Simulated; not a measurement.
The numbers below are computed, except where a source is named.
Q: Fm XCIII, configuration [He] 2s2 2p4 (the NIST ground configuration). Level of theory: scalar-relativistic Kohn-Sham, PBE, spin-polarised, spherical densities, finite nucleus; open shells are filled with parallel spins first (spin-orbit coupling, left out, can overturn this in heavy ions); Fermi nuclear charge, rms radius 5.89 fm (estimated from 0.836 A^(1/3) + 0.57 fm) (a radial shooting solver on a logarithmic mesh with Libxc functionals). Some entries of the table are withheld. Estimate them.

orbital,occ.,eigenvalue (eV),<r^2> (bohr^2)
1s up,1,-153935.8,0.0002043
1s down,1,-153890.7,0.0002041
2s up,1,-37985.11,(1)
2s down,1,-37904.66,(2)
2p up,3,-32637.63,0.002680
2p down,1,-32548.96,0.002687
3s up,0,-15726.49,0.01627
3s down,0,-15702.21,0.01631
3p up,0,-14173.15,0.01713
3p down,0,-14147.99,0.01717

A: 
(1) 2s up <r^2> (bohr^2): 0.002907
(2) 2s down <r^2> (bohr^2): 0.002911

The calculation behind this needed 0.1 s of wall time on one thread (processor not recorded).
